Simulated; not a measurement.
Values are calculated unless marked as measured or tabulated.
Species: Ac2+. Configuration: [Hg] 6p5 7s1 7p1 (not the ground configuration).

Level of theory: Dirac Kohn-Sham, B86b exchange with PBE correlation, spin-unpolarised, spherical densities, finite nucleus; open shells fill j = l - 1/2 first; Fermi nuclear charge, rms radius 5.6697 fm (a radial shooting solver on a logarithmic mesh with Libxc functionals).

Energy parts (hartree):
part                       energy
total                 -25773.6879
kinetic                31003.3861
electron-nucleus      -65950.8376
Hartree                 9625.1369
exchange-correlation    -451.3732

Orbitals (lengths in bohr, moments of r in powers of bohr; r(90%) holds 90 % of the orbital's charge):
| orbital | occ. | eigenvalue (hartree) | <r> | r(90%) | <r^4> | <r^2> |
|---|---|---|---|---|---|---|
| 1s1/2 | 2 | -3924.257 | 0.01433 | 0.0265 | 2.336e-07 | 0.0002874 |
| 2s1/2 | 2 | -724.3244 | 0.05946 | 0.0938 | 0.00003223 | 0.004257 |
| 2p1/2 | 2 | -698.2699 | 0.04832 | 0.0815 | 0.00001858 | 0.002950 |
| 2p3/2 | 4 | -578.8362 | 0.05814 | 0.0945 | 0.00003335 | 0.004120 |
| 3s1/2 | 2 | -181.1273 | 0.1546 | 0.228 | 0.001149 | 0.02752 |
| 3p1/2 | 2 | -169.1674 | 0.1455 | 0.220 | 0.0009798 | 0.02479 |
| 3p3/2 | 4 | -141.8969 | 0.1632 | 0.244 | 0.001502 | 0.03097 |
| 3d3/2 | 4 | -122.5147 | 0.1410 | 0.219 | 0.0009600 | 0.02334 |
| 3d5/2 | 6 | -116.8879 | 0.1463 | 0.226 | 0.001087 | 0.02500 |
| 4s1/2 | 2 | -45.53066 | 0.3376 | 0.484 | 0.02382 | 0.1288 |
| 4p1/2 | 2 | -40.17396 | 0.3365 | 0.488 | 0.02447 | 0.1290 |
| 4p3/2 | 4 | -33.18916 | 0.3723 | 0.538 | 0.03628 | 0.1575 |
| 4d3/2 | 4 | -24.53399 | 0.3709 | 0.550 | 0.03907 | 0.1587 |
| 4d5/2 | 6 | -23.23881 | 0.3819 | 0.566 | 0.04366 | 0.1679 |
| 4f5/2 | 6 | -11.89920 | 0.3761 | 0.586 | 0.05054 | 0.1665 |
| 4f7/2 | 8 | -11.57297 | 0.3816 | 0.595 | 0.05342 | 0.1713 |
| 5s1/2 | 2 | -10.31084 | 0.7150 | 1.01 | 0.4601 | 0.5716 |
| 5p1/2 | 2 | -8.29148 | 0.7478 | 1.07 | 0.5662 | 0.6281 |
| 5p3/2 | 4 | -6.72464 | 0.8276 | 1.18 | 0.8495 | 0.7689 |
| 5d3/2 | 4 | -3.76981 | 0.9432 | 1.38 | 1.559 | 1.011 |
| 5d5/2 | 6 | -3.54234 | 0.9724 | 1.42 | 1.763 | 1.075 |
| 6s1/2 | 2 | -2.15379 | 1.580 | 2.24 | 11.00 | 2.783 |
| 6p1/2 | 2 | -1.57719 | 1.760 | 2.52 | 17.47 | 3.467 |
| 6p3/2 | 3 | -1.30963 | 1.964 | 2.81 | 27.17 | 4.319 |
| 6d3/2 | 0 | -0.63355 | 2.707 | 3.98 | 106.4 | 8.304 |
| 6d5/2 | 0 | -0.60880 | 2.794 | 4.11 | 120.3 | 8.845 |
| 7s1/2 | 1 | -0.60815 | 3.561 | 5.00 | 274.7 | 14.06 |
| 7p1/2 | 1 | -0.46545 | 4.098 | 5.77 | 484.1 | 18.63 |
| 7p3/2 | 0 | -0.41631 | 4.461 | 6.27 | 675.9 | 22.07 |

The highest occupied level is 7p1/2 at -12.666 eV. The configuration is held as typed, so some empty levels lie below it. The electron density at the nucleus is 4.848e+06 e/bohr^3.

The run behind this needed 0.21 s of wall time on one thread (processor not recorded).
